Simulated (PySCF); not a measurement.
**Two-component Hartree-Fock for Po⁶⁷⁺ (polonium, charge +67)**

Start: [Ne] 3s2 3p5; 3p1/2 filled at m_j = -1/2, +1/2; 3p3/2 filled at m_j = -1/2, +1/2, +3/2. Calculated with PySCF 2.14 in an uncontracted even-tempered set (17 s from 23 bohr⁻², ratio 2.4; 15 p from 30 bohr⁻², ratio 2.4; 4 d from 110 bohr⁻², ratio 2.6; 4 f from 160 bohr⁻², ratio 2.6): generalised Hartree-Fock with the X2C-1e Hamiltonian and a Gaussian nucleus; one run each with spin-orbit coupling (SO) switched off, then screened by Boettger's factors.

| spinor shell | electrons | ε, spin-free (eV) | ε, screened SO (eV) | weight of nominal j (screened SO) | rms radius, screened SO (bohr) |
| --- | --- | --- | --- | --- | --- |
| 1s1/2 | 2 | -99232.4 | -99184.5 | 1.000 | 0.0175 |
| 2s1/2 | 2 | -22452.6 | -22436.4 | 1.000 | 0.0698 |
| 2p1/2 | 2 | -19986.0 | -21803.5 | 1.000 | 0.0588 |
| 2p3/2 | 4 | -19986.0 | -19292.4 | 1.000 | 0.0671 |
| 3s1/2 | 2 | -8868.3 | -8862.9 | 1.000 | 0.169 |
| 3p1/2 | 2 | -8142.1 | -8614.3 | 1.000 | 0.160 |
| 3p3/2 | 3 | -8142.1 | -7956.9 | 1.000 | 0.174 |

| quantity | spin-free | screened SO |
| --- | --- | --- |
| E (hartree) | -16939.84082 | -16989.64659 |
| M_J | 3/2 | 3/2 |
| ⟨J²⟩ | 3.750 | 3.750 |
| ⟨L²⟩ | 2.000 | 2.082 |
| ⟨S²⟩ | 0.750 | 0.832 |

Each row is a mean over spinors that exchange with the open shell spreads.

Breit and QED terms are absent; they matter most for the inner s and p1/2 levels.

Densities and radii are taken from the X2C orbitals without a picture-change correction, which distorts them close to the nucleus.

Without spin-orbit coupling the j labels of p, d and f shells carry no meaning; the spin-free column gives the mean over the occupied spinors of each nl shell.

Of two timed runs behind this, the shorter needed 4.2 s of wall time and the longer 4.3 s, on one thread of Arm Neoverse V1. The hosts were shared, so the times are rough. Work shared with other runs, such as the integrals, isn't counted.
